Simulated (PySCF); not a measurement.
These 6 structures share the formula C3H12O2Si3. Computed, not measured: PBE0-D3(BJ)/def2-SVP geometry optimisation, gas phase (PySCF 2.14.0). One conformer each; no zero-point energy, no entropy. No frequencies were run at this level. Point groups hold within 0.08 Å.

**Question.** Rank from lowest to highest electronic energy at this level (kcal/mol).
A. `[CH3:1][SiH2:2][O:3][Si@@H:4]1[CH2:5][CH2:6][SiH2:7][O:8]1` with C1–Si2–O3–Si4 -19°, Si2–O3–Si4–C5 101°, O3–Si4–C5–C6 -88°, Si4–C5–C6–Si7 -34°, C5–C6–Si7–O8 27°, C6–Si7–O8–Si4 -8°
B. `[CH2:1]=[C:2]([CH3:3])[SiH2:4][O:5][SiH2:6][O:7][SiH3:8]` with C1–C2–Si4–O5 15°, C2–Si4–O5–Si6 62°, Si4–O5–Si6–O7 -4°, O5–Si6–O7–Si8 -23°
C. `[CH2:1]=[CH:2][CH2:3][SiH:4]([O:5][SiH3:6])[O:7][SiH3:8]` with C1–C2–C3–Si4 -104°, C2–C3–Si4–O5 -59°, C3–Si4–O5–Si6 101°, C3–Si4–O7–Si8 -56°
D. `[CH2:1]=[C:2]([CH3:3])[SiH:4]([O:5][SiH3:6])[O:7][SiH3:8]` with C1–C2–Si4–O5 -9°, C2–Si4–O5–Si6 -93°, C2–Si4–O7–Si8 130°
E. `[SiH3:1][O:2][SiH:3]([O:4][SiH3:5])[CH:6]1[CH2:7][CH2:8]1` with Si1–O2–Si3–O4 11°, O2–Si3–O4–Si5 -34°, O2–Si3–C6–C7 83°
F. `[CH3:1][C@@H:2]1[CH2:3][SiH2:4][O:5][Si@@H:6]1[O:7][SiH3:8]` with O5–Si6–O7–Si8 -3°, C1–C2–C3–Si4 -85°, C2–C3–Si4–O5 -29°, C3–Si4–O5–Si6 10°, Si4–O5–Si6–O7 127°

**Answer.** A (0.0), F (12.1), C (35.4), B (36.6), D (36.7), E (37.6).

As drawn, the highest has a three-membered ring, which the lowest lacks. Neighbours under 2.5 kcal/mol apart (C=CC[SiH](O[SiH3])O[SiH3] and C=C(C)[SiH2]O[SiH2]O[SiH3]; C=C(C)[SiH2]O[SiH2]O[SiH3] and C=C(C)[SiH](O[SiH3])O[SiH3]; C=C(C)[SiH](O[SiH3])O[SiH3] and [SiH3]O[SiH](O[SiH3])C1CC1) can change places with a better method, another conformer or zero-point energy.

| SMILES | E (Eh) | E rel (kcal/mol) | dipole (D) | point group | A, B, C (MHz) |
| --- | --- | --- | --- | --- | --- |
| C[SiH2]O[Si@@H]1CC[SiH2]O1 | -1139.52355 | 0.0 | 1.84 | C1 | 1854, 861.4, 736.7 |
| C[C@@H]1C[SiH2]O[Si@@H]1O[SiH3] | -1139.50429 | 12.1 | 1.71 | C1 | 1951, 831.7, 722.8 |
| C=CC[SiH](O[SiH3])O[SiH3] | -1139.46708 | 35.4 | 0.79 | C1 | 1210, 917.0, 742.5 |
| C=C(C)[SiH2]O[SiH2]O[SiH3] | -1139.46527 | 36.6 | 1.41 | C1 | 1383, 936.2, 665.1 |
| C=C(C)[SiH](O[SiH3])O[SiH3] | -1139.46506 | 36.7 | 0.67 | C1 | 1143, 978.4, 591.0 |
| [SiH3]O[SiH](O[SiH3])C1CC1 | -1139.46368 | 37.6 | 1.00 | C1 | 1314, 907.0, 651.8 |

Cost: 6 timed runs behind this (PBE0-D3(BJ)/def2-SVP geometry optimisation; inputs of 20 atoms) took 4.4 to 14 min of wall time each (median 7.7 min), on one thread of various Arm Neoverse and Intel Xeon processors (where recorded). Some hosts were shared with other jobs.
